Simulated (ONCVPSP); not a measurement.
**Pseudopotential generation for At: ONCV, revPBE, fully relativistic.**

* Element: At (Z = 85)
* Generator: ONCVPSP 4.0.1
* Type: optimised norm-conserving Vanderbilt (ONCV)
* Functional: revPBE
* Relativity: fully relativistic
* Frozen core: [Xe] 4f14 5d10
* Valence charge: 7
* Reference configuration: 6s2 6p3.5 (charge +1.5)
* Partial waves: 6s: rc 1.50 bohr, ncon 3, nbas 6, qcut 5.4 1/bohr, 2 projectors, debl 2.4 Ha; 6p: rc 1.80 bohr, ncon 4, nbas 8, qcut 3.8 1/bohr, 2 projectors, debl 1.2 Ha
* Local potential: polynomial inside 1.35 bohr (lpopt 5, dvloc0 -1 Ha)
* Core correction: Teter function, fcfact 3.5, rcfact 1.5

Open shells are filled in proportion to 2j + 1.

All-electron outer shells of the reference configuration (revPBE, scalar-relativistic, ld1.x):

```tsv
shell	level (eV)	outermost node (bohr)	outermost maximum (bohr)
5p	-130.73	0.46	0.82
5d	-53.46	0.49	0.97
6s	-32.39	0.93	1.70
6p	-18.62	1.07	2.11
```

Problem. Does this generation succeed?

Solution. No. ONCVPSP 4.0.1 stopped with "ERROR pspot: first pseudo wave function has node, program will stop": the optimised pseudo-wave of the first projector has a node, so the radial equation cannot be inverted for a potential. It happened in the s channel.

The ONCVPSP run behind this lasted 0.37 s of wall time on one thread (processor not recorded).
